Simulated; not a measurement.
Fm+, configuration [Rn] 5f12 7s1. All-electron calculation, scalar-relativistic Kohn-Sham, PBE, spin-polarised, spherical densities, point nucleus; open shells are filled with parallel spins first (spin-orbit coupling, left out, can overturn this in heavy ions). Program: a radial shooting solver on a logarithmic mesh with Libxc functionals.

Normalised radial functions P(r) = r R(r), r in bohr:

r,6s up,6p up,5f down
0.001521,0.1123,0.0058,0.0000
0.001785,0.1207,0.0075,0.0000
0.002095,0.1287,0.0095,0.0000
0.002458,0.1361,0.0122,0.0000
0.002862,0.1421,0.0154,0.0000
0.003358,0.1468,0.0195,0.0000
0.003941,0.1491,0.0248,0.0000
0.004625,0.1481,0.0313,0.0000
0.005428,0.1431,0.0393,0.0000
0.006369,0.1328,0.0491,0.0000
0.007474,0.1162,0.0609,0.0001
0.008701,0.0939,0.0739,0.0001
0.01021,0.0629,0.0897,0.0002
0.01198,0.0240,0.1072,0.0004
0.01406,-0.0219,0.1257,0.0008
0.0165,-0.0726,0.1440,0.0013
0.01937,-0.1243,0.1601,0.0023
0.02273,-0.1712,0.1713,0.0040
0.02646,-0.2043,0.1740,0.0066
0.03105,-0.2187,0.1645,0.0111
0.03643,-0.2033,0.1384,0.0184
0.04275,-0.1519,0.0928,0.0298
0.05017,-0.0641,0.0276,0.0474
0.05888,0.0512,-0.0523,0.0735
0.0691,0.1731,-0.1357,0.1107
0.08044,0.2664,-0.2019,0.1586
0.09439,0.3059,-0.2369,0.2232
0.1108,0.2565,-0.2161,0.3008
0.13,0.1118,-0.1295,0.3855
0.1525,-0.0981,0.0124,0.4654
0.179,-0.3041,0.1736,0.5229
0.2101,-0.4174,0.2977,0.5360
0.2446,-0.3732,0.3279,0.4879
0.287,-0.1538,0.2344,0.3596
0.3368,0.1750,0.0259,0.1516
0.3952,0.4772,-0.2295,-0.1181
0.4638,0.6048,-0.4293,-0.4135
0.5443,0.4714,-0.4789,-0.6877
0.6387,0.1007,-0.3356,-0.8949
0.7436,-0.3557,-0.0501,-1.0025
0.8726,-0.7859,0.3190,-1.0171
1.024,-1.0396,0.6517,-0.9482
1.202,-1.0745,0.8660,-0.8251
1.41,-0.9308,0.9298,-0.6773
1.655,-0.6935,0.8592,-0.5282
1.942,-0.4483,0.7008,-0.3926
2.261,-0.2593,0.5192,-0.2839
2.653,-0.1257,0.3387,-0.1932
3.113,-0.0516,0.1960,-0.1255
3.654,-0.0175,0.0993,-0.0770
4.288,-0.0048,0.0432,-0.0438
5.032,-0.0010,0.0157,-0.0227
5.905,-0.0002,0.0047,-0.0105
6.874,0.0000,0.0012,-0.0045
8.067,0.0000,0.0002,-0.0016
9.466,0.0000,0.0000,-0.0005
11.11,0.0000,0.0000,-0.0001

6s up: eigenvalue -67.412 eV, 5 radial nodes at r = 0.0131, 0.0550, 0.142, 0.310, 0.661 bohr, <r> = 1.25 bohr, 90 % of the charge inside 1.78 bohr. 6p up: eigenvalue -32.125 eV, 4 radial nodes at r = 0.0532, 0.151, 0.342, 0.761 bohr, <r> = 1.60 bohr, 90 % of the charge inside 2.34 bohr. 5f down: eigenvalue -11.124 eV, 1 radial node at r = 0.370 bohr, <r> = 1.12 bohr, 90 % of the charge inside 1.82 bohr.

The calculation behind this took 0.43 s on one thread (processor not recorded).
